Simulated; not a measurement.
Consider the formal exchange of groups at the As–C bond: `C[As](C)[SiH3]` + `[NH2][GaH][Br]` → `C[As]([SiH3])[Ga]([NH2])[Br]` + CH₄.

Calculated with an electronic-structure code (gas phase, PBE0-D4/def2-TZVP geometries, no zero-point term in ΔE). CCSD(T)/CBS adds triple-zeta CCSD(T) − MP2 to the extrapolated MP2 energy (def2 sets, frozen cores). This one scheme is used for every species. DFT in def2-TZVPP. B3LYP here is the variant with VWN-RPA as its local correlation; programs differ in this. For As, Br, Ga outer-core shells are correlated without core-valence functions, which leaves a few kJ/mol of doubt a bond. Scalar relativity is left out up to krypton. One conformer a species, not always the lowest.

```csv
level,ΔE (kcal/mol)
B3LYP,-24.3
HF/def2-TZVPP,-22.7
```

What does CCSD(T)/CBS give? (Estimate.)

Computed: -26.3 kcal/mol. The listed levels differ from it by 2.0, 3.6 kcal/mol.

Largest T1 diagnostic among the species: 0.011.

Leaving LDA and LC-ωPBE aside and taking each functional with its dispersion term where it has one, the values spread over 4.1 kcal/mol, from BHLYP-D4 to B97M-V. In def2-TZVPP, CCSD(T) changes the Hartree–Fock value by −2.9 kcal/mol (the triples alone add −0.7 kcal/mol) and MP2 by −4.5 kcal/mol.

CCSD(T)/CBS has its own doubt, a few kJ/mol and more with outer-core shells, so smaller differences from it don't rank the levels.

Wall times of runs on species here (5 to 14 atoms): LC-wPBE/def2-TZVPP single point (2 runs), 2.8 to 3.3 s each on 2 threads, plus one NVIDIA H100 GPU for one of the runs; PBE0-D4/def2-TZVP vibrational analysis (4 runs), 1.7 s to 3.1 min each on 2 to 4 threads, plus one NVIDIA H100 GPU for one of the runs. The processor was AMD EPYC 7R13 (where recorded). Some hosts and some GPUs were shared, so the times are rough. The program was a development build.
